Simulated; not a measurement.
Isolated molecules relaxed with PBE0-D4/def2-TZVP; ΔE leaves out vibrations. CBS: MP2 limit from def2 TZ/QZ plus the TZ coupled-cluster correction, frozen cores. This one scheme is used for every species. Functionals use def2-TZVPP. For Ge outer-core shells are correlated without core-valence functions, which leaves a few kJ/mol of doubt a bond. Scalar relativity is left out up to krypton. One conformer a species, not always the lowest.

Reaction (ligand exchange at a Ge–C bond): `B[CH2][GeH3]` + `NCS` → `SC[NH][GeH3]` + `BC`

```tsv
level	ΔE (kJ/mol)
ωB97X-V	-8.8
PBE	-2.4
```

Problem. What does CCSD(T)/CBS give? (Estimate.)

Solution. Computed: -4.5 kJ/mol. The listed levels differ from it by -4.3, 2.1 kJ/mol.

Largest T1 diagnostic among the species: 0.011.

In def2-TZVPP, CCSD(T) changes the Hartree–Fock value by +7.5 kJ/mol (the triples alone add +0.0 kJ/mol) and MP2 changes it by +6.9 kJ/mol. The D4 term adds −3.5 kJ/mol with B3LYP and −2.0 kJ/mol with PBE0; it sums over pairs of atoms, weighted by their polarisabilities, and B3LYP, whose exchange is more repulsive, gets the larger term.

B3LYP here is the variant with VWN-RPA as its local correlation; programs differ in this.

CCSD(T)/CBS has its own doubt, a few kJ/mol and more with outer-core shells, so smaller differences from it don't rank the levels.

Wall-clock times of runs on species here (7 to 11 atoms): PBE0-D4/def2-TZVPP single point (4 runs), 1.3 to 2.9 s each on 2 to 4 threads; PBE0-D4/def2-TZVP vibrational analysis (3 runs), 38 s to 1.7 min each on 2 threads. The processor was Arm Neoverse V2 (where recorded). Some hosts were shared, so the times are rough. The program was a development build.
